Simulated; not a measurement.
# Energy profile

The step: CH₇NOSi ([CH3][O][SiH2][NH2]) → CH₄OSi ([CH2]1[O][SiH2]1) + NH₃; bonds formed: Si1–C4, N2–H5; bonds broken: Si1–N2, C4–H5 (atoms numbered as in the saddle structure below).

| atom | x (Å) | y (Å) | z (Å) |
| --- | --- | --- | --- |
| Si1 | -0.8682 | 0.4119 | -0.1546 |
| N2 | 0.8600 | 0.6626 | -0.8614 |
| O3 | -1.1763 | -1.1460 | 0.1629 |
| C4 | 0.0624 | -1.0491 | 1.0153 |
| H5 | 1.0791 | 0.0086 | 0.0267 |
| H6 | -1.0076 | 1.4749 | 0.8691 |
| H7 | -1.7050 | 0.8147 | -1.3297 |
| H8 | 1.2531 | 1.5953 | -0.8060 |
| H9 | 1.0490 | 0.2485 | -1.7677 |
| H10 | 0.6834 | -1.9193 | 0.7790 |
| H11 | -0.2299 | -1.1021 | 2.0664 |

Electronic energies by CCSD(T) at an estimated basis limit (MP2 extrapolated from triple and quadruple zeta, plus CCSD(T) − MP2 in triple zeta), on PBE0-D4/def2-TZVP structures; CH₇NOSi, singlet; no counterpoise correction. Basis: def2-TZVPP and def2-QZVPP; cores frozen in the correlated methods. Extrapolation: Hartree–Fock as exp(−7.88 √X), correlation as X^−2.97.

(1) Give the profile in kcal/mol, counted from the start structure. (Judge from chemistry; the value comes from the calculation.)

The T1 diagnostic stays at or below 0.015.

Answers

(1) By the calculation:
```
                                                                                                                 point  kcal/mol
                                                                                                       start structure      0.00
                                                                                                                saddle     72.66
                                                                                                         end structure     50.83
separated: CH₄OSi (linked as [CH2]1[O][SiH2]1; Si1, O3, C4, H6, H7, H10, H11; singlet) + NH₃ (N2, H5, H8, H9; singlet)     59.56
```

For scale, one of the runs: CCSD(T)/def2-TZVPP, 233 basis functions, launched by `dft run in.yaml --threads 4 --pin off --events-out ev --progress --plain --max-ram 9574MiB`. The run took 64 s on 4 CPU threads of an Arm Neoverse V2 (shared host), with 4.2 GiB of host memory at its peak.
